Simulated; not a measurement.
Reactions of `C[SiH2]C(C)S`.

Program: an electronic-structure code. Geometries: PBE0-D4/def2-TZVP. ΔE: electronic, gas phase. CCSD(T)/CBS is the MP2 limit (def2-TZVPP, def2-QZVPP) plus CCSD(T) − MP2 in def2-TZVPP, frozen cores. This one scheme is used for every species. Scalar relativity is left out up to krypton. One conformer a species, not always the lowest.

```tsv
reaction	HF/CBS(def2) (kcal/mol)
`C[SiH2]C(C)S` → `CCS` + `C[SiH]`	47.2
`C[SiH2]C(C)S` → `CC[SiH2]CS`	1.5
`C[SiH2]C(C)S` → `CCS[SiH2]C`	-17.8
`C[SiH2]C(C)S` + NH₃ → `CC(N)S` + `C[SiH3]`	10.5
`C[SiH2]C(C)S` + `BS[SiH2]C` → `BS[SiH2][SiH2]C` + `CC(C)S`	7.4
`C[SiH2]C(C)S` → `CC(C)S[SiH3]`	-8.2
`C[SiH2]C(C)S` → `CC(C)S` + `[SiH2]`	55.8
`C[SiH2]C(C)S` + `SS` → `C[SiH2]SS` + `CCS`	-18.9
`C[SiH2]C(C)S` + `C[BH][AlH2]` → `C[SiH2][B](C)[AlH2]` + `CCS`	1.6
`C[SiH2]C(C)S` + `[NH2][ZnH]` → `C[SiH2][NH][ZnH]` + `CCS`	-23.3
```

(1) Give the CCSD(T)/CBS values in the same order. (An estimate is asked.)

Largest T1 diagnostic: 0.016, for `[NH2][ZnH]`.

Answers

(1) Computed: 54.8, 2.7, -15.6, 15.6, 7.1, -6.7, 63.0, -16.8, 1.6, -17.6 kcal/mol.

Wall-clock times of runs on species here: PBE0-D4/def2-TZVP vibrational analysis (13 runs), 0.9 s to 3.6 min each. They ran on 2 to 4 threads of various AMD EPYC, Arm Neoverse and Intel Xeon processors (where recorded). Some shared hosts; development build.
